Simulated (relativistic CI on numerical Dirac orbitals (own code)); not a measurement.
**Line list: Electric-dipole lines, Db28+**

Method of calculation: Dirac-Coulomb-Breit CI, separate exchange-only KLI orbitals for each configuration, a model potential for QED, unscaled Slater integrals (own radial code, finite nucleus).

Configuration list (outside the closed core [Kr] 4d10): 4f14.5s2.5p6.5d9, 4f14.5s2.5p6.5d8.5f, 4f14.5s2.5p5.5d10, 4f14.5s2.5p6.5d8.6s, 4f14.5s2.5p6.5d8.5g, 4f14.5s2.5p5.5d9.5f, 4f14.5s.5p6.5d10, 4f14.5s2.5p6.5d8.6p, 4f14.5s2.5p6.5d7.5f.6s, 4f14.5s2.5p5.5d9.5g, 4f14.5s2.5p6.5d7.6s.6p, 4f14.5s.5p6.5d9.5f, 4f14.5s2.5p6.5d8.6d, 4f14.5s2.5p5.5d9.6s, 4f14.5s2.5p6.5d7.5f.5g, 4f14.5s2.5p6.5d8.7s, 4f14.5s2.5p6.5d8.6f, 4f14.5s2.5p6.5d8.7p, 4f14.5s2.5p5.5d9.6d, 4f14.5s.5p6.5d8.5f.6s, 4f13.5s2.5p6.5d10, 4f14.5p6.5d10.5f, 4f14.5s2.5p6.5d7.6s2, 4f14.5s2.5p6.5d6.5f.6s2, 4f14.5s2.5p6.5d6.5g.6s2, 4f14.5s2.5p5.5d7.5f.6s2, 4f14.5p6.5d10.6s, 4f14.5p5.5d10.5f.6s. Double excitations out of closed p, d and f shells are left out; levels of such configurations are missing from the list, as are those of other unlisted configurations, and high levels can miss mixing partners.

| λ vac (Å) | Lower | Upper | A (s⁻¹) | gf | Branching (%) |
| --- | --- | --- | --- | --- | --- |
| 35.232 | 4f14.5s2.5p6.5d9 2D_5/2 [1] | 4f14.5s2.5p5.5d9.6s 2F°_7/2 [193] | 1.83e+12 | 2.73e+00 | 98.7 |
| 40.490 | 4f14.5s2.5p6.5d9 2D_3/2 [2] | 4f14.5s2.5p5.5d10 2P°_1/2 [141] | 8.81e+12 | 4.33e+00 | 99.8 |
| 43.113 | 4f14.5s2.5p6.5d9 2D_5/2 [1] | 4f14.5s2.5p6.5d8.6p 2P°_3/2 [122] | 1.32e+12 | 1.48e+00 | 87.7 |
| 43.179 | 4f14.5s2.5p6.5d9 2D_3/2 [2] | 4f14.5s2.5p6.5d8.6p 2F°_5/2 [135] | 1.17e+12 | 1.96e+00 | 83.7 |
| 43.351 | 4f14.5s2.5p6.5d9 2D_5/2 [1] | 4f14.5s2.5p6.5d8.6p 2D°_5/2 [121] | 9.35e+11 | 1.58e+00 | 83.8 |
| 43.536 | 4f14.5s2.5p6.5d9 2D_5/2 [1] | 4f14.5s2.5p6.5d8.6p 2D°_5/2 [120] | 9.23e+11 | 1.57e+00 | 83.5 |
| 48.369 | 4f14.5s2.5p6.5d9 2D_5/2 [1] | 4f14.5s2.5p6.5d8.6p 2F°_7/2 [113] | 1.97e+12 | 5.52e+00 | 99.1 |
| 48.421 | 4f14.5s2.5p6.5d9 2D_5/2 [1] | 4f14.5s2.5p6.5d8.6p 2P°_3/2 [112] | 1.86e+12 | 2.61e+00 | 98.4 |
| 48.696 | 4f14.5s2.5p6.5d9 2D_3/2 [2] | 4f14.5s2.5p6.5d8.6p 2D°_3/2 [115] | 2.80e+12 | 3.98e+00 | 99.3 |
| 48.761 | 4f14.5s2.5p6.5d9 2D_5/2 [1] | 4f14.5s2.5p6.5d8.6p 2D°_5/2 [110] | 1.58e+12 | 3.37e+00 | 96.8 |
| 54.521 | 4f14.5s2.5p6.5d9 2D_5/2 [1] | 4f14.5s2.5p6.5d8.5f 2P°_3/2 [94] | 7.67e+12 | 1.37e+01 | 100.0 |
| 54.557 | 4f14.5s2.5p6.5d9 2D_5/2 [1] | 4f14.5s2.5p6.5d8.5f 2F°_7/2 [93] | 7.36e+12 | 2.63e+01 | 100.0 |
| 54.632 | 4f14.5s2.5p6.5d9 2D_3/2 [2] | 4f14.5s2.5p6.5d8.5f 2F°_5/2 [107] | 8.28e+12 | 2.22e+01 | 100.0 |
| 55.057 | 4f14.5s2.5p6.5d9 2D_5/2 [1] | 4f14.5s2.5p6.5d8.5f 2D°_5/2 [90] | 6.79e+12 | 1.85e+01 | 100.0 |
| 55.806 | 4f14.5s2.5p6.5d9 2D_3/2 [2] | 4f14.5s2.5p6.5d8.5f 2D°_3/2 [104] | 6.43e+12 | 1.20e+01 | 99.9 |
| 60.315 | 4f14.5s2.5p6.5d9 2D_3/2 [2] | 4f14.5s2.5p6.5d8.5f 2P°_1/2 [98] | 2.96e+12 | 3.23e+00 | 100.0 |
| 62.945 | 4f14.5s2.5p6.5d8.5f 4D°_5/2 [4] | 4f14.5s2.5p5.5d9.5f 4D_3/2 [267] | 1.13e+12 | 2.68e+00 | 39.4 |
| 63.309 | 4f14.5s2.5p6.5d8.5f 4F°_7/2 [5] | 4f14.5s2.5p5.5d9.5f 4D_5/2 [268] | 7.35e+11 | 2.65e+00 | 28.4 |
| 63.685 | 4f14.5s2.5p6.5d8.5f 4D°_5/2 [4] | 4f14.5s2.5p6.5d8.5g 2G_7/2 [245] | 6.48e+11 | 3.15e+00 | 28.9 |
| 63.976 | 4f14.5s2.5p6.5d8.5f 4F°_7/2 [5] | 4f14.5s2.5p5.5d9.5f 4G_9/2 [252] | 4.30e+11 | 2.64e+00 | 18.3 |
| 64.057 | 4f14.5s2.5p6.5d8.5f 4F°_7/2 [5] | 4f14.5s2.5p6.5d8.5g 2G_7/2 [245] | 4.53e+11 | 2.23e+00 | 20.2 |
| 64.747 | 4f14.5s2.5p6.5d8.5f 4G°_9/2 [8] | 4f14.5s2.5p5.5d9.5f 4G_9/2 [252] | 5.98e+11 | 3.76e+00 | 25.5 |
| 65.100 | 4f14.5s2.5p6.5d8.5f 4H°_11/2 [10] | 4f14.5s2.5p5.5d9.5f 4G_9/2 [252] | 7.95e+11 | 5.05e+00 | 33.9 |
| 65.456 | 4f14.5s2.5p6.5d8.5f 2I°_13/2 [7] | 4f14.5s2.5p6.5d8.5g 2I_11/2 [228] | 6.57e+11 | 5.07e+00 | 33.6 |
| 65.482 | 4f14.5s2.5p6.5d8.5f 4H°_13/2 [18] | 4f14.5s2.5p5.5d9.5f 4G_11/2 [278] | 6.66e+11 | 5.14e+00 | 30.4 |
| 65.522 | 4f14.5s2.5p6.5d8.5f 4G°_9/2 [8] | 4f14.5s2.5p6.5d8.5g 2I_11/2 [228] | 3.99e+11 | 3.08e+00 | 20.4 |
| 66.041 | 4f14.5s2.5p6.5d8.5f 4I°_15/2 [13] | 4f14.5s2.5p5.5d9.5f 4H_13/2 [250] | 6.57e+11 | 6.01e+00 | 38.1 |
| 66.313 | 4f14.5s2.5p6.5d8.5f 2G°_7/2 [11] | 4f14.5s2.5p6.5d8.5g 2H_9/2 [232] | 5.52e+11 | 3.64e+00 | 31.8 |
| 66.694 | 4f14.5s2.5p6.5d8.5f 4I°_15/2 [13] | 4f14.5s2.5p6.5d8.6d 4H_13/2 [235] | 5.76e+11 | 5.38e+00 | 64.3 |
| 66.803 | 4f14.5s2.5p6.5d8.5f 2I°_13/2 [7] | 4f14.5s2.5p6.5d8.5g 2I_13/2 [205] | 3.16e+11 | 2.96e+00 | 26.1 |
| 67.241 | 4f14.5s2.5p6.5d8.5f 2H°_11/2 [20] | 4f14.5s2.5p5.5d9.5f 4H_13/2 [250] | 5.48e+11 | 5.20e+00 | 31.8 |
| 67.249 | 4f14.5s2.5p6.5d8.5f 4H°_11/2 [10] | 4f14.5s2.5p6.5d8.5g 2I_13/2 [205] | 5.99e+11 | 5.68e+00 | 49.4 |
| 67.468 | 4f14.5s2.5p6.5d8.5f 2F°_7/2 [30] | 4f14.5s2.5p5.5d9.5f 2G_9/2 [305] | 1.20e+12 | 8.18e+00 | 60.6 |
| 67.563 | 4f14.5s2.5p6.5d8.5f 4G°_11/2 [23] | 4f14.5s2.5p5.5d9.5f 4G_11/2 [278] | 7.58e+11 | 6.23e+00 | 34.6 |
| 67.902 | 4f14.5s2.5p6.5d8.5f 4I°_11/2 [38] | 4f14.5s2.5p6.5d8.5g 4K_13/2 [348] | 9.64e+11 | 9.33e+00 | 92.4 |
| 67.918 | 4f14.5s2.5p6.5d8.5f 2K°_13/2 [42] | 4f14.5s2.5p6.5d8.5g 2L_15/2 [361] | 8.77e+11 | 9.71e+00 | 86.0 |
| 67.935 | 4f14.5s2.5p6.5d8.5f 2I°_13/2 [7] | 4f14.5s2.5p6.5d8.5g 2K_15/2 [190] | 9.28e+11 | 1.03e+01 | 91.3 |
| 68.371 | 4f14.5s2.5p6.5d8.5f 4I°_15/2 [13] | 4f14.5s2.5p6.5d8.5g 4I_15/2 [203] | 3.65e+11 | 4.09e+00 | 29.4 |
| 68.886 | 4f14.5s2.5p6.5d8.5f 4H°_13/2 [18] | 4f14.5s2.5p6.5d8.5g 4I_15/2 [203] | 8.29e+11 | 9.44e+00 | 66.7 |
| 69.233 | 4f14.5s2.5p6.5d8.5f 2I°_13/2 [7] | 4f14.5s2.5p5.5d9.5f 4G_11/2 [171] | 4.46e+11 | 3.85e+00 | 71.9 |
| 69.471 | 4f14.5s2.5p6.5d8.5f 4G°_11/2 [23] | 4f14.5s2.5p6.5d8.5g 4H_13/2 [233] | 7.68e+11 | 7.78e+00 | 64.5 |
| 69.745 | 4f14.5s2.5p6.5d8.5f 4I°_15/2 [13] | 4f14.5s2.5p6.5d8.5g 4K_17/2 [184] | 9.58e+11 | 1.26e+01 | 100.0 |
| 69.814 | 4f14.5s2.5p6.5d8.5f 4I°_15/2 [13] | 4f14.5s2.5p5.5d9.5f 4H_13/2 [183] | 4.66e+11 | 4.77e+00 | 54.5 |
| 69.905 | 4f14.5s2.5p6.5d8.5f 2K°_15/2 [56] | 4f14.5s2.5p6.5d8.5g 2L_17/2 [362] | 9.55e+11 | 1.26e+01 | 100.0 |
| 70.062 | 4f14.5s2.5p6.5d8.5f 4H°_11/2 [10] | 4f14.5s2.5p5.5d9.5f 4F_9/2 [168] | 4.46e+11 | 3.28e+00 | 51.9 |

Terms are leading LS components. Brackets give the number of a level in order of energy, since labels repeat. The list gives strong lines, with weight on those to low levels, without lines whose two gauges differ by over a factor of 2.5, among the lowest 400 of 6555 levels, so that lines to higher ones, which can be the strongest, are missing. Levels whose partners in the same complex of configurations lie outside the list can be far off, and so can their lines. Rates are taken at the computed energies, electric ones in the length gauge.

At this charge energies of transitions that change n are usually good to better than 1 %, and those within a shell (Δn = 0) to a few per cent.

LS names give the leading component of a level, which can be under half, so a name can repeat, a term be missing and a line seem to break the LS rules.

Run time: the run behind this took 16 s on one thread of Intel Xeon Platinum 8259CL (Skylake/Cascade Lake). The host was shared with other jobs, which can slow a run.
